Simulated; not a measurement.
Reactions of `[NH2][AlH][CH2]Br`.

Calculated with an electronic-structure code (gas phase, PBE0-D4/def2-TZVP geometries, no zero-point term in ΔE). CBS: MP2 limit from def2 TZ/QZ plus the TZ coupled-cluster correction, frozen cores. This one scheme is used for every species. Open shells (•) are unrestricted, without spin–orbit coupling. For Br outer-core shells are correlated without core-valence functions, which leaves a few kJ/mol of doubt a bond. Scalar relativity is left out up to krypton. One conformer a species, not always the lowest. Close contacts that the SMILES don't draw, and that count in the energies: Br···Al 2.84 Å in `[NH2][AlH][CH2]Br`; Br···B 2.32 Å in `BCBr`; Br···Al 2.72 Å in `[OH][AlH][CH2]Br`.

Task: Order these by ΔE at CCSD(T)/CBS, lowest first. (Best estimate.)
A. `[NH2][AlH][CH2]Br` + HCl → `[NH2][AlH][Cl]` + `CBr`
B. `[NH2][AlH][CH2]Br` + `BC=C` → `C=[CH][AlH][NH2]` + `BCBr`
C. `[NH2][AlH][CH2]Br` → `[CH3][Al]([NH2])[Br]`
D. `[NH2][AlH][CH2]Br` + `C[SiH3]` → `[SiH3]CCBr` + `[NH2][AlH2]`
E. `[NH2][AlH][CH2]Br` → `[NH2][AlH]`• + `[CH2]Br`•
F. `[NH2][AlH][CH2]Br` + H₂O → `[OH][AlH][CH2]Br` + NH₃
G. `[NH2][AlH][CH2]Br` + `CCCCCC` → `CCCCCCCBr` + `[NH2][AlH2]`
H. `[NH2][AlH][CH2]Br` + `[SiH2]1[SiH2]S1` → `[NH2][AlH][SiH]1[SiH2]S1` + `CBr`

Result: C (-2.37 eV), A (-1.70 eV), F (-0.46 eV), H (-0.25 eV), B (+0.05 eV), G (+0.33 eV), D (+0.49 eV), E (+3.73 eV).

Largest T1 diagnostic: 0.015, for `[NH2][AlH]`•.

Wall times of runs on species here (2 to 23 atoms): PBE0-D4/def2-TZVP relaxation (20 runs), 0.65 to 83 s each on 2 to 4 threads, plus one NVIDIA H100 GPU for 2 of the runs; PBE0-D4/def2-TZVP vibrational analysis (16 runs), 0.8 s to 2.6 min each on 2 to 4 threads. They ran on various AMD EPYC, Arm Neoverse and Intel Xeon processors (where recorded). Some hosts and some GPUs were shared with other jobs. The program was a development build.
